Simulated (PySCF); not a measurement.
cyclopentanone (C₅H₈O), SMILES O=C1CCCC1. Heavy atoms are numbered as in [O:1]=[C:2]1[CH2:3][CH2:4][CH2:5][CH2:6]1. Hydrogens are named by the atom that carries them.

The structure is a stationary point at B3LYP-D3(BJ)/def2-SVP. The values are those of a single conformer.

Computed with HF/def2-TZVP in PySCF.

ESP charges are fitted to the potential on shells at 1.4 to 2.0 van der Waals radii. Atomic charges (e), one atom of each kind:

| atom | ESP fit | IAO | meta-Löwdin |
|---|---|---|---|
| O1 | -0.61 | -0.50 | -0.50 |
| C2 | 0.66 | 0.48 | 0.47 |
| C3 (CH2) | -0.22 | -0.28 | -0.22 |
| C4 (CH2) | -0.05 | -0.22 | -0.16 |
| H on C3 | 0.08 | 0.14 | 0.11 |
| H on C4 | 0.03 | 0.12 | 0.09 |

Q: Give the Mayer and Wiberg (Löwdin basis) orders of the bonds. (The exact figures need the calculation; the answer reports its results.)

A: 
| bond | Mayer | Wiberg |
|---|---|---|
| O1–C2 | 2.03 | 2.69 |
| C2–C3 | 0.96 | 1.13 |
| C3–C4 | 0.98 | 1.19 |
| C4–C5 | 0.95 | 1.17 |
| C2–C6 | 0.96 | 1.13 |
| C5–C6 | 0.98 | 1.19 |
